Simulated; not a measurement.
`C[O][Sn]([NH2])([O]C)[O]C` + `CC(C)[NH][Hf]([F])([Cl])[Cl]` → `C[O][Sn]([NH]C(C)C)([O]C)[O]C` + `[NH2][Hf]([F])([Cl])[Cl]`  (redistribution)

Program: an electronic-structure code. Geometries: PBE0-D4/def2-TZVP. ΔE: electronic, gas phase. CCSD(T)/CBS adds triple-zeta CCSD(T) − MP2 to the extrapolated MP2 energy (def2 sets, frozen cores). def2 core potentials past Kr. For Hf, Sn outer-core shells are correlated without core-valence functions, which leaves a few kJ/mol of doubt a bond. Each species was taken in one conformer, which may not be the lowest.

| species | CCSD(T)/CBS(def2) energy (Eh) |
| --- | --- |
| `C[O][Sn]([NH2])([O]C)[O]C` | -615.05427 |
| `CC(C)[NH][Hf]([F])([Cl])[Cl]` | -1241.21955 |
| `C[O][Sn]([NH]C(C)C)([O]C)[O]C` | -732.83055 |
| `[NH2][Hf]([F])([Cl])[Cl]` | -1123.44141 |

Problem. Work out ΔE.

Solution. ΔE = (-732.83055) + (-1123.44141) − (-615.05427) − (-1241.21955) = 0.00186 Eh = +1.2 kcal/mol.

Largest T1 diagnostic among the species: 0.014.

Leaving LDA and LC-ωPBE aside and taking each functional with its dispersion term where it has one, the values, not all of them listed here, spread over 1.6 kcal/mol, from BLYP-D4 to PBE-QIDH. The D4 term adds −0.9 kcal/mol with B3LYP and −0.6 kcal/mol with PBE0; it sums over pairs of atoms, weighted by their polarisabilities, and B3LYP, whose exchange is more repulsive, gets the larger term. At CCSD(T), def2-SVP lies +0.8 kcal/mol from the extrapolated value and def2-TZVPP +0.8 kcal/mol.

B3LYP here is the variant with VWN-RPA as its local correlation; programs differ in this.

Wall times of runs on species here (7 to 28 atoms): BLYP-D4/def2-TZVPP single point (4 runs), 2.2 to 9.1 s each on 2 to 11 threads, plus one NVIDIA H100 GPU for 3 of the runs; PBE0-D4/def2-TZVP vibrational analysis (2 runs), 2 to 2.4 min each on 2 to 4 threads, plus one NVIDIA H100 GPU for one of the runs. They ran on AMD EPYC 7R13 or Intel Xeon Platinum 8259CL (where recorded). Some hosts and some GPUs were shared with other jobs. The program was a development build.
